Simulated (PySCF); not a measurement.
Someone meant to run CASSCF(6,7)/STO-3G run with PySCF on C₄H₉FOSi, singlet, geometry from GFN2-xTB.

PySCF was given this input:
```python
from pyscf import gto, scf, mcscf
import numpy

mol = gto.M(
    atom='''
C     2.715956   -0.859554    0.203057
C     1.726823   -0.237708    0.826698
Si    0.085670    0.226298    0.032721
O    -0.334690    1.775095    0.272203
F     0.298488    0.059971   -1.571344
C    -1.387278   -0.833664    0.580515
C    -2.684300   -0.471531   -0.140292
H     2.636672   -1.139782   -0.834250
H     3.644496   -1.111101    0.692570
H     1.860620    0.019470    1.870479
H     0.143582    2.491486   -0.138978
H    -1.162149   -1.886648    0.403172
H    -1.537899   -0.727716    1.655119
H    -3.501870   -1.105892    0.197836
H    -2.947357    0.564672    0.054655
H    -2.571550   -0.598416   -1.214081
''',
    basis='sto-3g',
    charge=0,
    spin=0,
    verbose=4,
)

mf = scf.RHF(mol)
mf.kernel()
mc = mcscf.CASSCF(mf, 7, 7)
mc.fix_spin_(ss=0.0)
mc.kernel()
occ = numpy.linalg.eigvalsh(mc.fcisolver.make_rdm1(mc.ci, mc.ncas, mc.nelecas))[::-1]
ss = mc.fcisolver.spin_square(mc.ci, mc.ncas, mc.nelecas)[0]
print('natural occupations', occ.round(4), ' <S^2>', round(ss, 4))
```

What the program printed (banner, timings and long lists left out):

```
initial guess = minao
damping factor = 0
level_shift factor = 0
DIIS = <class 'pyscf.scf.diis.CDIIS'>
diis_start_cycle = 1
diis_space = 8
diis_damp = 0
SCF conv_tol = 1e-09
SCF conv_tol_grad = None
SCF max_cycles = 50
direct_scf = True
direct_scf_tol = 1e-13
Set gradient conv threshold to 3.16228e-05
Initial guess from minao.
init E= -613.181589107181
  HOMO = -0.276243918997531  LUMO = 0.101696681379353  gap/eV = 10.28429
cycle= 1 E= -612.25153307807  delta_E= 0.93  |g|= 0.522  |ddm|= 4.73
  HOMO = -0.240867087049713  LUMO = 0.290391335123034  gap/eV = 14.45628
cycle= 2 E= -612.367376811501  delta_E= -0.116  |g|= 0.111  |ddm|= 0.968
  HOMO = -0.317141518242056  LUMO = 0.309195947374965  gap/eV = 17.04351
cycle= 3 E= -612.372607612741  delta_E= -0.00523  |g|= 0.0306  |ddm|=  0.2
  HOMO = -0.324189614586309  LUMO = 0.30406452756665  gap/eV = 17.09567
cycle= 4 E= -612.373156683868  delta_E= -0.000549  |g|= 0.00651  |ddm|= 0.0742
  HOMO = -0.323106816837581  LUMO = 0.305068703184564  gap/eV = 17.09353
cycle= 5 E= -612.373183823927  delta_E= -2.71e-05  |g|= 0.00277  |ddm|= 0.0158
  HOMO = -0.322981891727884  LUMO = 0.305224686622732  gap/eV = 17.09437
cycle= 6 E= -612.373187162275  delta_E= -3.34e-06  |g|= 0.000653  |ddm|= 0.00529
  HOMO = -0.32295297315111  LUMO = 0.305265972468227  gap/eV = 17.09471
cycle= 7 E= -612.373187512983  delta_E= -3.51e-07  |g|= 0.000229  |ddm|= 0.00188
  HOMO = -0.322968266477189  LUMO = 0.305254327074855  gap/eV = 17.09481
cycle= 8 E= -612.373187540099  delta_E= -2.71e-08  |g|= 6.85e-05  |ddm|= 0.000472
  HOMO = -0.322965006649237  LUMO = 0.305261290519552  gap/eV = 17.09491
cycle= 9 E= -612.373187543485  delta_E= -3.39e-09  |g|= 1.29e-05  |ddm|= 0.000198
  HOMO = -0.322964556053366  LUMO = 0.305261518603117  gap/eV = 17.09490
cycle= 10 E= -612.373187543585  delta_E= -1e-10  |g|= 2.87e-06  |ddm|= 3.3e-05
  HOMO = -0.322964406393996  LUMO = 0.305261760343944  gap/eV = 17.09490
Extra cycle  E= -612.37318754359  delta_E= -5e-12  |g|= 1.09e-06  |ddm|= 5.11e-06
converged SCF energy = -612.37318754359
Traceback (most recent call last):
  File "input.py", line 33, in <module>
  File "site-packages/pyscf/mcscf/mc1step.py", line 870, in kernel
  File "site-packages/pyscf/mcscf/casci.py", line 875, in check_sanity
  File "site-packages/pyscf/mcscf/casci.py", line 825, in ncore
AssertionError
```

Why isn't this the intended calculation, and what should change?

The active electrons leave an odd number for the core. The run stops with an error: `AssertionError`. Mend: 6 active electrons.
```diff
 mf.kernel()
-mc = mcscf.CASSCF(mf, 7, 7)
+mc = mcscf.CASSCF(mf, 7, 6)
 mc.fix_spin_(ss=0.0)
```
The mended run converges to -612.45784 Eh.
